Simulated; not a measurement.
The numbers below are computed, except where a source is named.
Dynamic dipole polarisability and lines of the phosphorus ion P5+, [Ne]. Level of theory: scalar-relativistic Kohn-Sham, exchange-only LDA, spin-polarised, spherical densities, finite nucleus; Fermi nuclear charge, rms radius of each element as measured or else 0.836 A^(1/3) + 0.57 fm (a radial shooting solver on a logarithmic mesh with Libxc functionals). Time-dependent linear response with the Hartree and adiabatic exchange-only LDA kernel, continuum included through the Sternheimer equations, no spin-orbit coupling, so fine structure and intercombination lines are absent. Lines are the poles of the dipole polarisability below minus the highest occupied eigenvalue, found on a grid refined at the orbital gaps; the lowest seven at most are given, and weak or close lines can be missed. The first line takes the name of the lowest orbital gap if no other gap lies below it; otherwise a line is named after a gap within 0.6 % of it, if that gap stands alone.

| photon energy (eV) | alpha (bohr^3) |
|---|---|
| 0 | 0.1113 |
| 3.244 | 0.1114 |
| 22.706 | 0.1131 |
| 42.169 | 0.1176 |
| 61.632 | 0.1260 |
| 81.094 | 0.1405 |
| 100.56 | 0.1679 |
| 120.02 | 0.2500 |
| 139.48 | 0.2373 |
| 158.95 | -0.7049 |
| 178.41 | -0.02660 |

Lines (eV, oscillator strength): 128.84 (9.623 nm, 2p-3s), f = 0.200; 156.09 (7.943 nm, unassigned), f = 1.07; 165.48 (7.492 nm, 2p-4s), f = 0.0315; 175.01 (7.084 nm, 2p-4d), f = 0.376; 178.87 (6.932 nm, unassigned), f = 0.0104; 183.33 (6.763 nm, unassigned), f = 0.186. Higher lines, where found, are left out when the end of the mesh affects them. Those listed give 50 % of the static polarisability (sum of f/w^2). Orbital energy gaps for comparison: 2p-3s 128.35 eV; 2p-3d 154.40 eV; 2p-4s 165.33 eV; 2p-4d 174.27 eV; 2p-5s 178.80 eV.

The run behind this needed 4 s on one thread (processor not recorded).
